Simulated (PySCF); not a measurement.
BH5O, neutral, multiplicity 1.

```xyz
7

B      0.9560    -0.0170     0.0000
H      1.2314     0.5525     1.0188
H      1.1387    -1.2077     0.0000
H      1.2314     0.5525    -1.0188
O     -0.7683     0.1095     0.0000
H     -1.1174    -0.3441     0.7785
H     -1.1174    -0.3441    -0.7785
```

Coordinates come from a B3LYP-D3(BJ)/def2-TZVP optimisation.

Method: PBE0/pcSseg-2 (PySCF). Non-relativistic, no solvent.

Computed absolute GIAO shielding of each atom: isotropic value and principal components (ppm):
```json
[
 {"atom": "B1", "σ(iso)": "94.5", "σ11": "66.4", "σ22": "68.4", "σ33": "148.6", "span": "82.2"},
 {"atom": "H2", "σ(iso)": "27.8", "σ11": "25.0", "σ22": "26.4", "σ33": "32.0", "span": "6.9"},
 {"atom": "H3", "σ(iso)": "27.8", "σ11": "25.0", "σ22": "26.0", "σ33": "32.4", "span": "7.4"},
 {"atom": "H4", "σ(iso)": "27.8", "σ11": "25.0", "σ22": "26.4", "σ33": "32.0", "span": "6.9"},
 {"atom": "O5", "σ(iso)": "310.7", "σ11": "279.5", "σ22": "295.0", "σ33": "357.7", "span": "78.2"},
 {"atom": "H6", "σ(iso)": "28.7", "σ11": "20.4", "σ22": "24.3", "σ33": "41.5", "span": "21.1"},
 {"atom": "H7", "σ(iso)": "28.7", "σ11": "20.4", "σ22": "24.3", "σ33": "41.5", "span": "21.1"}
]
```
